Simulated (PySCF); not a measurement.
Field gradients at the hydrogen positions

trans-Zr(py)2F4, C10H10F4N2Zr (singlet state).
Geometry (PBE0-D3(BJ)/def2-SVP, Å), atoms numbered from 1 in this order:
```xyz
27
C10H10F4N2Zr angstrom
Zr     0.1009   -0.0767    0.0015
N      0.0347   -0.0118    2.3500
C      0.9753    0.6318    3.0482
C      0.9605    0.6717    4.4373
C     -0.0729    0.0256    5.1114
C     -1.0533   -0.6369    4.3765
C     -0.9619   -0.6327    2.9899
H      1.7614    1.1223    2.4674
H      1.7464    1.2042    4.9750
H     -0.1144    0.0392    6.2031
H     -1.8814   -1.1524    4.8654
H     -1.7027   -1.1316    2.3588
N      0.0187   -0.0323   -2.3491
C     -0.6155    0.9706   -2.9653
C     -0.6865    1.0542   -4.3508
C     -0.0765    0.0589   -5.1105
C      0.5837   -0.9816   -4.4610
C      0.6098   -0.9892   -3.0717
H     -1.0686    1.7254   -2.3164
H     -1.2107    1.8885   -4.8192
H     -0.1137    0.0943   -6.2019
H      1.0767   -1.7793   -5.0186
H      1.1160   -1.7799   -2.5103
F      2.0138    0.1811   -0.3198
F     -1.8243   -0.3786   -0.2045
F     -0.1644    1.8534    0.2105
F      0.3964   -1.9839    0.3248
```

Level: PBE0/pcSseg-1 (def2-TZVP on Zr) (PySCF, non-relativistic but for the core potentials past Kr); Q(2H) = 0.00286 b; rigid geometry, the same for H and D, with no vibrational averaging.

Question: What are Vzz, η and χzz (234.96 MHz × Q × Vzz) at all hydrogens?

Answer: 
```json
{"atom": "H8", "bonded to": "C3", "bond length (Å)": "1.094", "Vzz (au)": "0.2876", "η": "0.09", "χzz (kHz)": "193"}
{"atom": "H9", "bonded to": "C4", "bond length (Å)": "1.091", "Vzz (au)": "0.3032", "η": "0.07", "χzz (kHz)": "204"}
{"atom": "H10", "bonded to": "C5", "bond length (Å)": "1.093", "Vzz (au)": "0.2997", "η": "0.05", "χzz (kHz)": "201"}
{"atom": "H11", "bonded to": "C6", "bond length (Å)": "1.091", "Vzz (au)": "0.3032", "η": "0.07", "χzz (kHz)": "204"}
{"atom": "H12", "bonded to": "C7", "bond length (Å)": "1.094", "Vzz (au)": "0.2855", "η": "0.09", "χzz (kHz)": "192"}
{"atom": "H19", "bonded to": "C14", "bond length (Å)": "1.094", "Vzz (au)": "0.2857", "η": "0.09", "χzz (kHz)": "192"}
{"atom": "H20", "bonded to": "C15", "bond length (Å)": "1.091", "Vzz (au)": "0.3033", "η": "0.07", "χzz (kHz)": "204"}
{"atom": "H21", "bonded to": "C16", "bond length (Å)": "1.093", "Vzz (au)": "0.2996", "η": "0.05", "χzz (kHz)": "201"}
{"atom": "H22", "bonded to": "C17", "bond length (Å)": "1.091", "Vzz (au)": "0.3033", "η": "0.07", "χzz (kHz)": "204"}
{"atom": "H23", "bonded to": "C18", "bond length (Å)": "1.094", "Vzz (au)": "0.2869", "η": "0.09", "χzz (kHz)": "193"}
```

Geometry: PBE0-D3(BJ)/def2-SVP; no solvent, vibrations or thermal averaging. Atoms past krypton carry effective core potentials; spin–orbit coupling is left out. With a basis this small, the couplings can be 20 % off.

The run behind these numbers computed NMR shieldings as well. Hardware: 2 threads of an AMD EPYC 9R45, no GPU, on a shared host. Cost: 88 s wall, 3.5 min CPU (grids of density and orbitals included), 3.2 GiB resident at most.
